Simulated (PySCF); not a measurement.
Family: butyltin and kin on the adamantane-like cage (RSn)4O6. All species are isolated molecules in the gas phase. Each species was relaxed from one start; no search for lower structures was made at this level. In the def2 sets, heavy atoms carry core potentials.

These are B3LYP-D3(BJ)/def2-SVP // PBE0-D3(BJ)/def2-SVP in PySCF values and carry that method's errors. B3LYP has the VWN-RPA correlation part, as in Gaussian. Excitations are Tamm–Dancoff values on a coarser integration grid. The basis has no diffuse functions, so Rydberg states are missing or too high.

```csv
species,HOMO–LUMO gap (eV),S1 excitation (TDA) (eV),brightest of the four lowest singlets (TDA) (eV),LUMO (eV)
R = H ((HSn)4O6),5.88,4.87,5.29,-2.03
R = CH3,5.83,4.83,5.22,-1.52
R = CH2=CH ((CH2=CHSn)4O6),5.79,4.79,5.17,-1.66
```
